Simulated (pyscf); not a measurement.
`[O]=[Ta]([OH])([OH])[OH]` → `[O]=[Ta]([OH])([OH])[OH]` (hydrogen shift; singlet surface; H–O broken, H–O formed). Structures and frequencies: ωB97X-D3(BJ)/def2-SVP in PySCF. Energies in eV from the reactant's lowest minimum found.

```csv
level,barrier,reaction energy
PBE/def2-TZVP,1.79,0.00
r²SCAN/def2-TZVP,1.92,0.00
B3LYP-D3(BJ)/def2-TZVP,2.05,0.00
PBE0-D3(BJ)/def2-TZVP,?,0.00
ωB97M-D3(BJ)/def2-TZVP,?,0.00
HF/def2-TZVP,2.62,0.00
```

Q: Some entries are withheld; supply them.

A: 
- PBE0-D3(BJ)/def2-TZVP, barrier: 1.97
- ωB97M-D3(BJ)/def2-TZVP, barrier: 2.08

The functionals in the table span 0.29 eV in this barrier, from PBE to ωB97M-D3(BJ)/def2-TZVP. At the saddle there is also a short H–Ta contact that neither side keeps: the hydrogen passes close to Ta, which links the two oxygens. This is the saddle that the search found; another between the same sides may lie lower. Elements past Kr carry the def2 core potentials, without spin-orbit coupling.
